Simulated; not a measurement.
Values are calculated unless marked as measured or tabulated.
Task: Excited configurations of Sg I: one electron is placed in a higher orbital outside [Rn] 5f14 6d3 7s2. The ground configuration is [Rn] 5f14 6d4 7s2. Level of theory: scalar-relativistic Kohn-Sham, PBE, spin-polarised, spherical densities, point nucleus; open shells are filled with parallel spins first (spin-orbit coupling, left out, can overturn this in heavy ions) (a radial shooting solver on a logarithmic mesh with Libxc functionals). Excitation = E - E(ground); binding = E(ion) - E, where the ion is the core of charge +1; n* = 1/sqrt(2 binding) in atomic units, and the quantum defect is n - n*.

outer orbital  excitation (eV)  binding (eV)     n*  quantum defect  eigenvalue (eV)  <r> (bohr)
7p                       3.560         4.758  1.691           5.309           -2.476       4.451
7f                       7.632         0.686  4.453           2.547           -0.405       27.58

Estimate the row for 7d.

Result: excitation (eV) 6.665; binding (eV) 1.653; n* 2.869; quantum defect 4.131; eigenvalue (eV) -0.804; <r> (bohr) 10.29. The Delta-SCF ionisation energy is 8.318 eV (NIST Atomic Spectra Database: 7.8 eV, semi-empirical). Self-interaction in the functional shifts the binding energies and quantum defects, so they are the method's values and not measured ones. Open shells are spherical and high-spin; term and fine-structure splittings are not resolved. Spin-orbit splitting is averaged out at the scalar-relativistic level.

Cost: 5 timed runs behind this needed 0.55 to 1.3 s of wall time each (median 0.58 s), on one thread (processor not recorded).
